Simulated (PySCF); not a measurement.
**Substituent chemical shifts**

Parent skeleton `[SiH3:1][SeH:2]`; one hydrogen on atom 2 is replaced by X. Hydrogens on one atom are averaged.

PySCF 2.14 calculation with PBE0-D3(BJ)/def2-SVP structure and σ from GIAO-PBE0/pcSseg-1; fast rotation and ring inversion assumed for equivalent nuclei, one computed conformer, non-relativistic, gas phase.

δ = σ(ref) − σ, references computed at the same level: ²⁹Si (351.99 ppm) and ¹H (31.27 ppm) vs TMS; Me2Se for ⁷⁷Se (1769.71 ppm).

Parent (X = H): Si1 -56.6, Se2 -496.9, H(Si1) 4.66 ppm. Effects are Δδ = δ(X) − δ(H), positive for deshielding.

Four derivatives gave (Δδ, ppm):
| compound | Si1 | Se2 | H(Si1) |
| --- | --- | --- | --- |
| 1 | +2.2 | +379.8 | -0.04 |
| 2 | +2.6 | +610.4 | +0.16 |
| 3 | -5.4 | +509.1 | -0.06 |
| 4 | +1.1 | +354.7 | -0.04 |

Their substituents are CF3, cPr, iPr, tBu. Which is which?

## Answers

1: X = iPr (CC(C)[Se][SiH3]); 2: X = CF3 (FC(F)(F)[Se][SiH3]); 3: X = tBu (CC(C)(C)[Se][SiH3]); 4: X = cPr ([SiH3][Se]C1CC1).

Cost: 5 timed runs behind this (PBE0/pcSseg-1 NMR shielding; inputs of 6 to 18 atoms) took 6.9 to 33 s of wall time each (median 22 s), on one thread of various Arm Neoverse processors. The hosts were shared with other jobs, which can slow a run.
